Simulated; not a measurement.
Cd3+, configuration [Ar] 3d10 4s2 4p5 4d9 5d1 (not the ground configuration).

Calculated with a radial shooting solver on a logarithmic mesh with Libxc functionals: scalar-relativistic Kohn-Sham, revPBE, spin-polarised, spherical densities, finite nucleus; open shells are filled with parallel spins first (spin-orbit coupling, left out, can overturn this in heavy ions); Fermi nuclear charge, rms radius 4.6087 fm.

Energy parts (eV):
| part | energy |
|---|---|
| total | -152086.485 |
| kinetic | 158256.708 |
| electron-nucleus | -365636.133 |
| Hartree | 59453.029 |
| exchange-correlation | -4160.088 |

Orbitals (lengths in bohr, moments of r in powers of bohr):
orbital  occ.  eigenvalue (eV)   <1/r>      <r>
1s up       1        -26576.07   50.64  0.03040
1s down     1        -26575.81   50.64  0.03040
2s up       1        -3987.486   11.52   0.1316
2s down     1        -3987.065   11.52   0.1316
2p up       3        -3582.910   11.11   0.1149
2p down     3        -3582.460   11.11   0.1149
3s up       1        -782.9362   4.064   0.3582
3s down     1        -782.5653   4.064   0.3581
3p up       3        -650.2063   3.871   0.3569
3p down     3        -649.7773   3.871   0.3569
3d up       5        -442.5818   3.643   0.3345
3d down     5        -442.0523   3.644   0.3344
4s up       1        -153.3212   1.589   0.8693
4s down     1        -151.1353   1.588   0.8701
4p up       3        -113.7192   1.444   0.9399
4p down     2        -111.5965   1.441   0.9420
4d up       5         -55.8783   1.157    1.143
4d down     4         -54.0189   1.149    1.152
5s up       0         -37.0476  0.5970    2.183
5s down     0         -36.1539  0.5955    2.184
5p up       0         -28.3001  0.5039    2.553
5p down     0         -27.3896  0.5078    2.529
5d up       1         -17.4060  0.3635    3.494

The highest occupied level is 5d up at -17.406 eV. The configuration is held as typed, so some empty levels lie below it. The spin density at the nucleus is -0.7048 e/bohr^3 (1s -0.9577, 2s -0.3895, 3s 0.5329, 4s 0.1095). Summed over all electrons, <r^2> = 36.95 bohr^2, which gives a Langevin (diamagnetic) susceptibility term of -29.3 x 10^-6 cm^3/mol. The density falls to 0.001 e/bohr^3 at r = 4.31 bohr.

The calculation behind this needed 0.24 s on one thread (processor not recorded).
